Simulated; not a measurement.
Results at the PBE0-D4/def2-TZVP geometry: LUMO energy (ωB97M-V/def2-TZVPP) -0.47 eV; HOMO–LUMO gap (PBE/def2-TZVPP) 2.97 eV; HOMO energy (PBE0/def2-TZVPP) -7.02 eV.

Each molecule was computed in one conformer, which needn't be the lowest.

Which molecule gave them?
A. `B[SiH](S)[SiH2]C`
B. `Cl[SiH]1[O][GeH2]1`
C. `[BH2][AlH][O][SiH2]C`
D. `BCO[SiH2][AlH2]`

D. The others give `[BH2][AlH][O][SiH2]C`: -0.49, 2.71, -7.38; `Cl[SiH]1[O][GeH2]1`: 0.52, 3.99, -7.20; `B[SiH](S)[SiH2]C`: -0.67, 2.29, -6.87.

Wall-clock time of a run on species here: PBE0-D4/def2-TZVP vibrational analysis, 85 s. It ran on 2 threads of Intel Xeon Platinum 8581C. Shared host; development build.
